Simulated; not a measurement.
A set of 12 reactions (silylene extrusion), with CCSD(T)/CBS values in kJ/mol:

```json
{"reaction": "`B/C=C\\[SiH](N)F` → `BC=C` + `N[Si]F`", "ΔE": "130.3"}
{"reaction": "`C[Si]([AlH2])([SiH3])Cl` → `[AlH2][SiH3]` + `C[Si]Cl`", "ΔE": "188.7"}
{"reaction": "`CO[SiH](O)F` → H–F + `CO[Si]O`", "ΔE": "293.3"}
{"reaction": "`C[SiH](C)S[SiH2]Cl` → `C[Si]C` + `S[SiH2]Cl`", "ΔE": "309.7"}
{"reaction": "`F[SiH2]N[SiH2][SiH3]` → `N[SiH2][SiH3]` + `F[SiH]`", "ΔE": "286.2"}
{"reaction": "`CO[SiH](O)F` → `OF` + `CO[SiH]`", "ΔE": "882.6"}
{"reaction": "`O[SiH2][SiH](Cl)Cl` → `O[SiH](Cl)Cl` + `[SiH2]`", "ΔE": "204.3"}
{"reaction": "`N[SiH2]C(N)[SiH3]` → `NC[SiH3]` + `N[SiH]`", "ΔE": "154.8"}
{"reaction": "`[BH2][GaH][CH2][SiH2]F` → `[BH2][GaH][CH3]` + `F[SiH]`", "ΔE": "227.8"}
{"reaction": "`O[SiH](F)[SiH2][SiH3]` → `O[SiH2][SiH3]` + `F[SiH]`", "ΔE": "235.1"}
{"reaction": "`N[SiH2]B(F)F` → `FBF` + `N[SiH]`", "ΔE": "123.6"}
{"reaction": "`O[SiH2][SiH](S)Cl` → `O[SiH2]S` + `[SiH]Cl`", "ΔE": "183.9"}
```

Computed with an electronic-structure code on PBE0-D4/def2-TZVP structures; ΔE is electronic, products minus reactants. CCSD(T)/CBS is the MP2 limit (def2-TZVPP, def2-QZVPP) plus CCSD(T) − MP2 in def2-TZVPP, frozen cores. This one scheme is used for every species. DFT in def2-TZVPP. B3LYP here is the variant with VWN-RPA as its local correlation; programs differ in this. For Ga outer-core shells are correlated without core-valence functions, which leaves a few kJ/mol of doubt a bond. Scalar relativity is left out up to krypton. Each species was taken in one conformer, which may not be the lowest.

**Question.** Give the mean, mean absolute and largest difference (level minus CCSD(T)/CBS, kJ/mol) for: PBE-D4, r2SCAN-D4, PBE0-D4, B3LYP-D4, ωB97X-V, B2PLYP, PBE, PBE0, B3LYP, CCSD/def2-TZVPP, CCSD(T)/def2-TZVPP, HF/def2-QZVPP, HF/CBS(def2), CCSD/CBS(def2). (Best estimate.)

**Answer.** The program gave:
```json
{"level": "PBE-D4", "mean": "-6.1", "mean absolute": "13.5", "largest": "-66.5"}
{"level": "r2SCAN-D4", "mean": "15.0", "mean absolute": "15.7", "largest": "23.7"}
{"level": "PBE0-D4", "mean": "8.3", "mean absolute": "12.2", "largest": "-22.1"}
{"level": "B3LYP-D4", "mean": "-8.6", "mean absolute": "8.6", "largest": "-33.2"}
{"level": "ωB97X-V", "mean": "6.7", "mean absolute": "9.2", "largest": "-15.1"}
{"level": "B2PLYP", "mean": "-10.9", "mean absolute": "10.9", "largest": "-14.6"}
{"level": "PBE", "mean": "-16.5", "mean absolute": "17.8", "largest": "-72.1"}
{"level": "PBE0", "mean": "-1.1", "mean absolute": "7.6", "largest": "-26.9"}
{"level": "B3LYP", "mean": "-25.3", "mean absolute": "25.3", "largest": "-42.1"}
{"level": "CCSD/def2-TZVPP", "mean": "-9.0", "mean absolute": "9.1", "largest": "-14.5"}
{"level": "CCSD(T)/def2-TZVPP", "mean": "-6.9", "mean absolute": "6.9", "largest": "-16.3"}
{"level": "HF/def2-QZVPP", "mean": "-12.5", "mean absolute": "23.4", "largest": "37.9"}
{"level": "HF/CBS(def2)", "mean": "-12.5", "mean absolute": "23.5", "largest": "38.6"}
{"level": "CCSD/CBS(def2)", "mean": "-2.0", "mean absolute": "4.3", "largest": "9.3"}
```

The largest T1 diagnostic in the set is 0.015, for `CO[SiH]` (customary mark 0.02).

CCSD(T)/CBS is a level of theory with its own doubt, and the functionals carry their triple-zeta basis error, so these figures describe this set and don't rank the functionals.

Wall times of runs on species here (2 to 15 atoms): PBE-D4/def2-TZVPP single point (32 runs), 0.2 to 11 s each on 2 to 4 threads, plus one NVIDIA H100 GPU for 2 of the runs; B3LYP-D4/def2-TZVPP single point (32 runs), 0.25 to 14 s each on 2 to 4 threads, plus one NVIDIA H100 GPU for 2 of the runs; wB97X-V/def2-TZVPP single point (32 runs), 0.4 to 15 s each on 2 to 4 threads, plus one NVIDIA H100 GPU for 2 of the runs; MP2/def2-QZVPP single point (20 runs), 8 to 41 s each on 2 to 4 threads, plus one NVIDIA H100 GPU for 2 of the runs; CCSD(T)/def2-TZVPP single point (32 runs), 0.25 s to 15 min each on 2 to 4 threads, plus one NVIDIA H100 GPU for 6 of the runs; PBE0-D4/def2-TZVP vibrational analysis (23 runs), 0.9 s to 2.5 min each on 2 to 4 threads. They ran on various AMD EPYC, Arm Neoverse and Intel Xeon processors (where recorded). Some hosts and some GPUs were shared, so the times are rough. The program was a development build.
